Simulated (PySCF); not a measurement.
Estimate the missing entries of this data sheet.

Species: diethylzinc, C₄H₁₀Zn (singlet state).
Atom-mapped SMILES: `[CH3:1][CH2:2][Zn:3][CH2:4][CH3:5]` (hydrogens: H6, H7, H8 on C1; H9, H10 on C2; H11, H12 on C4; H13, H14, H15 on C5)

| property | level | value |
| --- | --- | --- |
| point group | PBE0-D3(BJ)/def2-SVP | C2 |
| rotational constants A, B, C | PBE0-D3(BJ)/def2-SVP | 15.166, 1.347, 1.285 GHz |
| dipole moment | CAM-B3LYP/def2-SVPD | ? |
| HOMO energy | CAM-B3LYP/def2-SVPD | -7.83 eV |
| LUMO energy | CAM-B3LYP/def2-SVPD | 0.59 eV |
| lowest singlet excitation | TDDFT CAM-B3LYP/def2-SVPD | ? |
| strongest line among the 10 lowest singlet transitions | TDDFT CAM-B3LYP/def2-SVPD | S3 at 5.97 eV (208 nm, f = 0.215) |
| lowest triplet excitation (Tamm–Dancoff) | TDA CAM-B3LYP/def2-SVPD | 4.98 eV |
| static isotropic polarisability | CAM-B3LYP/def2-SVPD | ? |
| vertical ionisation energy | ΔSCF CAM-B3LYP/def2-SVPD | 8.58 eV |
| electronic spatial extent ⟨r²⟩ about the centre of nuclear charge | CAM-B3LYP/def2-SVPD | 987 bohr² |
| 13C chemical shifts (computed TMS as zero) by class | GIAO KT2/pcSseg-2 | ? |
| 1H chemical shifts (computed TMS as zero) by class | GIAO KT2/pcSseg-2 | 1.23 (H6/H7/H8/H13/H14/H15), 0.60 (H9/H10/H11/H12) ppm |
| largest of the computed one-bond spin–spin couplings (means over like bonds) | B3LYP/pcJ-1 (pcSseg-1 on Zn), spin–dipole term left out | ? |
| core binding energies | ΔSCF SCAN, pcX-2 on the ionised atom, pcseg-1 elsewhere, spin-free X2C | ? |

Gas-phase values; electronic properties from PySCF, density fitting. Geometry: PBE0-D3(BJ)/def2-SVP; no solvent or vibrations. NMR classes are plain means over equivalent atoms (diastereotopic ones count apart unless rotation or inversion swaps them), as if these changed places fast; in this geometry the members of some classes differ.

(1) Give the 13C chemical shifts (computed TMS as zero) by class.

(2) What is the static isotropic polarisability?

(3) What is the lowest singlet excitation?

(4) What is the dipole moment?

(5) What are the core binding energies?

(6) The largest of the computed one-bond spin–spin couplings (means over like bonds)?

Results:

(1) 12.1 (C1/C5), 10.9 (C2/C4) ppm.

(2) 76.3 au.

(3) 5.19 eV (239 nm, f = 0.000).

(4) 0.05 D.

(5) C1s 289.4 (C2/C4), C1s 290.3 (C1/C5) eV.

(6) 13C–1H +131.2 (C1–H6 and 5 like it), 13C–1H +128.2 (C2–H9 and 3 like it), 13C–13C +35.5 (C1–C2 and 1 like it) Hz.

The principal polarisabilities are 62.4, 67.2 and 99.3 au; their mean is the isotropic value. In wavenumbers S1 is 41800 cm⁻¹ (1 eV = 8065.54 cm⁻¹). With B = h/(8π²I), that is 505.379 GHz u Å² over I, the principal moments of inertia are 33.3, 375.1 and 393.1 u Å² (most abundant isotopes); the inertial defect Ic − Ia − Ib is -15.3 u Å² (zero for a rigid planar frame, negative otherwise).

Cost: 5 timed runs behind this (inputs of 15 atoms) took 15 to 74 s of wall time each (median 56 s), on one thread of Arm Neoverse V1. Of these: PBE0-D3(BJ)/def2-SVP geometry optimisation, 56 s; TDDFT CAM-B3LYP/def2-SVPD, 70 s; KT2/pcSseg-2 NMR shielding, 74 s. Each time covers all that its run computed. The hosts were shared, so the times are rough.
